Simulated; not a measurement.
Br3.75+, 31.25 electrons, occupied as [Ar] 3d10 4s2 4p(up 0.75, down 0.5) (fractional occupations, a model configuration). All-electron calculation, scalar-relativistic Kohn-Sham, r2SCAN, spin-polarised, spherical densities, finite nucleus; meta-GGA in the generalised Kohn-Sham scheme; Fermi nuclear charge, rms radius 4.1629 fm. Program: a radial shooting solver on a logarithmic mesh with Libxc functionals.

Normalised radial functions P(r) = r R(r), r in bohr:

r,3p down
0.002422,0.0034
0.002775,0.0043
0.003154,0.0055
0.003613,0.0070
0.004107,0.0089
0.004668,0.0112
0.005348,0.0144
0.006078,0.0181
0.006908,0.0229
0.007914,0.0292
0.008995,0.0367
0.01022,0.0460
0.01171,0.0584
0.01331,0.0728
0.01525,0.0918
0.01733,0.1136
0.0197,0.1400
0.02257,0.1737
0.02565,0.2114
0.02916,0.2555
0.0334,0.3096
0.03796,0.3672
0.04315,0.4307
0.04943,0.5030
0.05618,0.5732
0.06437,0.6457
0.07316,0.7065
0.08315,0.7535
0.09526,0.7792
0.1083,0.7713
0.1231,0.7229
0.141,0.6184
0.1602,0.4649
0.1836,0.2431
0.2086,-0.0145
0.2371,-0.3062
0.2717,-0.6305
0.3088,-0.9213
0.3509,-1.1693
0.4021,-1.3567
0.457,-1.4419
0.5194,-1.4325
0.595,-1.3276
0.6763,-1.1597
0.7748,-0.9375
0.8806,-0.7171
1.001,-0.5113
1.147,-0.3286
1.303,-0.1994
1.481,-0.1110
1.697,-0.0538
1.929,-0.0243
2.192,-0.0097
2.511,-0.0032
2.854,-0.0009
3.27,-0.0002
3.717,0.0000
4.224,0.0000
4.84,0.0000
5.501,0.0000

3p down: eigenvalue -227.77 eV, 1 radial node at r = 0.207 bohr, <r> = 0.562 bohr, 90 % of the charge inside 0.857 bohr.

The run behind this took 0.17 s of wall time on one thread (processor not recorded).
